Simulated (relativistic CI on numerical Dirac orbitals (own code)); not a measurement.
# One change at a time: Ts107+

Base calculation: Dirac-Coulomb-Breit CI, KLI orbitals optimised for each configuration, a model potential for QED, unscaled Slater integrals.

CI space (outside the closed core 1s2): 2s2.2p6, 2s2.2p5.3s, 2s2.2p5.3p, 2s2.2p5.3d, 2s.2p6.3s, 2s2.2p5.4s, 2s2.2p4.3s2, 2s2.2p5.4p, 2s2.2p5.4d, 2s.2p6.3p, 2s2.2p5.4f, 2s2.2p4.3s.3p, 2s.2p6.3d, 2s2.2p5.5s, 2s2.2p4.3s.3d, 2s2.2p5.5p, 2s2.2p4.3p2, 2s2.2p5.5d, 2s2.2p5.5f, 2s2.2p5.5g, 2s2.2p4.3p.3d, 2s2.2p4.3d2, 2s.2p5.3s2, 2s.2p6.4s, 2s.2p5.3s.3p, 2s.2p6.4p, 2s.2p6.4d, 2s.2p6.4f, 2s.2p5.3s.3d, 2s.2p5.3p2, 2s.2p5.3p.3d, 2s.2p6.5s, 2s.2p6.5p, 2s.2p6.5d, 2s.2p6.5f, 2s.2p6.5g. Levels of other configurations are missing.

Variants: (1) P86 correlation estimate. Shifts of the energy above 2s2.2p6 1S_0, in eV, for the lowest level and the first level of each name with at least 55 % of one term (blank where a level changes its place among those of its configuration and J or its character, or is not in the variant):

```tsv
Level	Base	Δ(1)
2s2.2p6 1S_0	0.0	0.0
2s2.2p5.3s 3P°_2	19449.4	+1.1
2s2.2p5.3s 1P°_1	19468.5	+1.1
2s2.2p5.3p 3D_3	23755.5	+1.1
2s2.2p5.3p 1P_1	23758.6	+1.1
2s2.2p5.3p 3P_2	23783.8	+1.1
2s2.2p5.3p 1S_0	23899.1	+1.1
2s2.2p5.3d 3P°_0	24045.2	+1.1
2s2.2p5.3d 3P°_1	24057.6	+1.1
2s2.2p5.3d 3F°_4	24744.9	+1.1
2s2.2p5.3d 3D°_3	24778.9	+1.1
2s2.2p5.3d 1P°_1	24822.7	+1.1
2s2.2p5.4s 3P°_2	30460.2	+1.5
2s2.2p5.4s 1P°_1	30466.2	+1.5
2s2.2p5.4p 3D_3	32206.6	+1.6
2s2.2p5.4p 1P_1	32207.8	+1.6
2s2.2p5.4p 3P_2	32217.4	+1.6
2s2.2p5.4p 1S_0	32252.6	+1.6
2s2.2p5.4d 3P°_0	32316.2	+1.7
2s2.2p5.4d 3P°_1	32320.5	+1.7
2s2.2p5.4d 3F°_4	32618.6	+1.7
2s2.2p5.4d 3D°_3	32631.5	+1.7
```

At this charge energies of transitions that change n are usually good to better than 1 %, and those within a shell (Δn = 0) to a few per cent.

Ionisation energy from the two ground configurations alone: base 42822.8 eV.

LS names give the leading component of a level, which can be under half, so a name can repeat, a term be missing and a line seem to break the LS rules.

Of two timed runs behind this, the shorter took 4.7 s of wall time and the longer 4.9 s, on one thread (processor not recorded).
